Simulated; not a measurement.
Question: Isoelectronic series with 8 electrons, each ion in its NIST ground configuration. Method: non-relativistic Kohn-Sham, PBEsol, spin-unpolarised, spherical densities, point nucleus; computed with a radial shooting solver on a logarithmic mesh with Libxc functionals. Total energies (hartree) and mean radii <r> (bohr):

| ion | configuration | E (hartree) | 2p | 2s | 1s |
|---|---|---|---|---|---|
| O | [He] 2s2 2p4 | -74.69267 | 1.265 | 1.144 | 0.2001 |
| S8+ | [He] 2s2 2p4 | -364.57750 | 0.4057 | 0.4537 | 0.09721 |
| Cr16+ | [He] 2s2 2p4 | -878.62976 | 0.2452 | 0.2825 | 0.06408 |
| Ge24+ | [He] 2s2 2p4 | -1616.71067 | 0.1760 | 0.2052 | 0.04778 |
| Zr32+ | [He] 2s2 2p4 | -2578.80175 | 0.1372 | 0.1611 | 0.03808 |
| Cd40+ | [He] 2s2 2p4 | -3764.89763 | 0.1125 | 0.1326 | 0.03166 |
| Ba48+ | [He] 2s2 2p4 | -5174.9961 | 0.09533 | 0.1127 | 0.02709 |
| Gd56+ | [He] 2s2 2p4 | -6809.0963 | 0.08270 | 0.09795 | 0.02367 |
| Hg72+ | [He] 2s2 2p4 | -10749.2993 | 0.06539 | 0.07767 | 0.01890 |
| Ra80+ | [He] 2s2 2p4 | -13055.4018 | 0.05920 | 0.07038 | 0.01717 |
| Cm88+ | [He] 2s2 2p4 | -15585.5046 | 0.05407 | 0.06434 | 0.01573 |
| Rf96+ | [He] 2s2 2p4 | -18339.6077 | 0.04977 | 0.05926 | 0.01451 |

Estimate the row of Hf64+ ([He] 2s2 2p4).

Answer: E (hartree) -8667.1974; 2p 0.07304; 2s 0.08664; 1s 0.02102.

Timing: 13 timed runs behind this needed 0.03 s of wall time each, on one thread (processor not recorded).
